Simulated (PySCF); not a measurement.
OSe (SMILES O=[Se]), triplet (typed; the unrestricted solution is spin-contaminated), geometry from GFN2-xTB, with bond 1-2 at 3.0 times its length.

The PySCF input:
```python
from pyscf import gto, scf

mol = gto.M(
    atom='''
O     0.00000000    0.00000000   -4.50658992
Se    0.00000000    0.00000000    0.30553152
''',
    basis='3-21g',
    spin=2,
    verbose=4,
)

mf = scf.UHF(mol)
mf.kernel()
mo_i, mo_e, stable_i, stable_e = mf.stability(internal=True, external=True, return_status=True, nroots=6, tol=1e-6)
print('internally stable:', stable_i, ' externally stable:', stable_e)
if not stable_i:
    umf = mf.copy()
    umf.scf_summary = {}
    umf.kernel(umf.make_rdm1(mo_i, mf.mo_occ))
mf.analyze()
```

Task: What does this run give for the total energy, nuclear repulsion energy?

Result: 
```json
{
  "total_energy": "-2462.840599 Ha",
  "nuclear_repulsion_energy": "29.9112 Eh"
}
```

These values belong to the state on which the SCF converged, which isn't shown to be the lowest.
